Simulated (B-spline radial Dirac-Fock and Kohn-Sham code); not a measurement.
Form factor and incoherent scattering function of Ir⁺

System: Ir⁺ in the configuration [Xe] 4f14 5d7 6s1, inside a Watson sphere of charge -1 and radius 2.4 Å (a model of the Madelung potential; inside it an electron's potential energy is raised by 6.0 eV).

The run's input, task.json:

```json
{"items": [{
  "Z": 77,
  "q": 1,
  "cfg": [[1, 0, 2], [2, 0, 2], [2, 1, 6], [3, 0, 2], [3, 1, 6], [3, 2, 10], [4, 0, 2], [4, 1, 6], [4, 2, 10], [4, 3, 14], [5, 0, 2], [5, 1, 6], [5, 2, 7], [6, 0, 1]],
  "A": 193,
  "rrms": 5.4032,
  "watson": [-1, 2.4],
  "do": ["scatter"],
  "s": [0.0, 0.06, 0.07, 0.08, 0.09, 0.11, 0.13, 0.16, 0.19, 0.23, 0.27, 0.32, 0.38, 0.46, 0.54, 0.65, 0.77, 0.92, 1.1, 1.31, 1.56, 1.86, 2.22],
  "pz": [0, 0.1, 0.2, 0.3, 0.4, 0.5, 0.6, 0.8, 1.0, 1.2, 1.4, 1.6, 1.8, 2.0, 2.5, 3.0, 4.0, 5.0, 7.0, 10.0, 15.0, 20.0, 30.0, 40.0, 60.0, 100.0],
  "hv_scatter": [2000, 10000, 17479.3, 30000, 50000, 200000, 500000, 1000000]
}]}
```

Command: `python xray_run.py task.json out`

Level of theory: Dirac-Fock densities; an atomic code on a B-spline grid. f₀ is the Fourier transform of the spherical electron density, S the Waller-Hartree incoherent function, and s = sin θ/λ. The electron scattering factor follows from the Mott-Bethe formula f_e = 0.023934 Å⁻¹·(Z − f₀)/s².

```tsv
s (Å⁻¹)	f₀	S	f_e (Å)
0	76.000	0.000	–
0.06	74.661	1.585	15.549
0.07	74.205	2.075	13.652
0.08	73.695	2.597	12.360
0.09	73.137	3.140	11.415
0.11	71.898	4.253	10.091
0.13	70.534	5.366	9.158
0.16	68.334	6.987	8.102
0.19	66.043	8.546	7.264
0.23	62.971	10.551	6.347
0.27	59.976	12.493	5.589
0.32	56.421	14.841	4.810
0.38	52.487	17.551	4.063
0.46	47.814	20.974	3.301
0.54	43.727	24.127	2.731
0.65	38.874	27.915	2.160
0.77	34.343	31.377	1.722
0.92	29.541	35.056	1.342
1.1	24.883	38.924	1.031
1.31	20.856	42.920	0.783
1.56	17.672	47.127	0.583
1.86	15.273	51.450	0.427
2.22	13.207	55.537	0.310
```

f₀ starts at the number of electrons, 76, and has fallen to half at s ≈ 0.67 Å⁻¹. The sum of ⟨r²⟩ over the electrons is 52.71 bohr². For an ion f_e diverges as s goes to zero, because of the net charge.

Values without a named source are computed, but for edge energies of neutral atoms, which are taken from tables.
